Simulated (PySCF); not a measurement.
Predicted microwave data (CAM-B3LYP/def2-SVPD in PySCF (dipole) on a GFN2-xTB geometry, gas phase) for one isomer of C4H8O3Si:

| Item | Value |
| --- | --- |
| Rotational constants | A = 3770, B = 1078, C = 872.8 MHz |
| Dipole components | \|μa\| = 0.45 D, \|μb\| = 0.69 D, \|μc\| = 0.25 D |
| Inertial defect | -24.04 u·Å² |
| κ | -0.86 |

Question: Which candidate fits, each taken in the one conformer that was computed?
A. `[CH3:1][CH2:2][C@@H:3]1[O:4][SiH2:5][O:6][C:7]1=[O:8]` with C1–C2–C3–O4 62°
B. `[O:1]=[C:2]1[CH2:3][O:4][C@H:5]([CH2:6][OH:7])[SiH2:8]1` with O4–C5–C6–O7 65°, C5–C6–O7–H -53°, O1–C2–C3–O4 -165°, C2–C3–O4–C5 -44°, C3–O4–C5–C6 171°, O4–C5–Si8–C2 -28°

Answer: B. It is O=C1CO[C@H](CO)[SiH2]1, an asymmetric top, point group C1. The candidates at the same level (rigid rotor, commonest isotopes):

| SMILES | A (MHz) | B (MHz) | C (MHz) | μa (D) | μb (D) | μc (D) | Δ (u·Å²) | point group | rotor |
| --- | --- | --- | --- | --- | --- | --- | --- | --- | --- |
| CC[C@@H]1O[SiH2]OC1=O | 2404 | 1758 | 1304 | 1.24 | 3.12 | 0.24 | -109.99 | C1 | asymmetric top |
| O=C1CO[C@H](CO)[SiH2]1 | 3770 | 1078 | 872.8 | 0.45 | 0.69 | 0.25 | -24.04 | C1 | asymmetric top |

`CC[C@@H]1O[SiH2]OC1=O` has B 63 % too high. No structure here is proved a minimum.

Timing: of two timed runs behind this (TDDFT CAM-B3LYP/def2-SVPD; inputs of 16 atoms), the shorter needed 76 s of wall time and the longer 2.1 min, on one thread of Arm Neoverse N1 or Arm Neoverse V2. The hosts were shared, so the times are rough.
